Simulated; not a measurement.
Program: an electronic-structure code. Geometries: PBE0-D4/def2-TZVP. ΔE: electronic, gas phase. CCSD(T)/CBS adds triple-zeta CCSD(T) − MP2 to the extrapolated MP2 energy (def2 sets, frozen cores). This one scheme is used for every species. DFT in def2-TZVPP. B3LYP here is the variant with VWN-RPA as its local correlation; programs differ in this. Elements past krypton have def2 core potentials. For Te outer-core shells are correlated without core-valence functions, which leaves a few kJ/mol of doubt a bond. One conformer a species, not always the lowest.

Reaction (formal exchange of groups at a Te–Si bond): `C[Si](O)(F)[TeH]` + `CCl` → `ClC[TeH]` + `C[SiH](O)F`

```tsv
level	ΔE (kJ/mol)	difference from CCSD(T)/CBS
PBE-D4	115.6	6.7
r2SCAN-D4	117.9	9.0
PBE0-D4	119.0	10.1
B3LYP-D4	111.6	2.7
ωB97X-V	111.9	3.0
ωB97M-V	112.8	3.9
B2PLYP	108.2	-0.7
PBE	113.1	4.2
r2SCAN	117.1	8.2
PBE0	116.5	7.6
B3LYP	107.6	-1.3
HF/def2-TZVPP	111.2	2.3
MP2/def2-TZVPP	109.6	0.7
SCS-MP2/def2-TZVPP	104.1	-4.8
CCSD/def2-TZVPP	107.3	-1.6
CCSD(T)/def2-TZVPP	106.8	-2.1
HF/def2-QZVPP	110.4	1.5
MP2/def2-QZVPP	110.5	1.6
SCS-MP2/def2-QZVPP	105.4	-3.5
HF/CBS(def2)	110.3	1.4
MP2/CBS(def2)	111.6	2.7
CCSD/CBS(def2)	109.3	0.4
CCSD(T)/CBS	108.9	0
```

Largest T1 diagnostic among the species: 0.011.

The D4 term adds +4.0 kJ/mol with B3LYP and +2.5 kJ/mol with PBE0; it sums over pairs of atoms, weighted by their polarisabilities, and B3LYP, whose exchange is more repulsive, gets the larger term. From PBE to PBE0 (25 % exact exchange), in def2-TZVPP and without D4, ΔE moves by +3.4 kJ/mol.

CCSD(T)/CBS has its own doubt, a few kJ/mol and more with outer-core shells, so smaller differences from it don't rank the levels.

Wall-clock times of runs on species here (5 to 10 atoms): PBE-D4/def2-TZVPP single point (4 runs), 1.4 to 2.5 s each on 2 to 4 threads; wB97X-V/def2-TZVPP single point (4 runs), 3.8 to 7.5 s each on 2 to 4 threads; MP2/def2-QZVPP single point (3 runs), 12 to 17 s each on 2 to 4 threads; PBE0-D4/def2-TZVP vibrational analysis (3 runs), 16 s to 1.8 min each on 2 threads. They ran on AMD EPYC 9R14 or Arm Neoverse V1 (where recorded). Some hosts were shared, and the program was a development build.
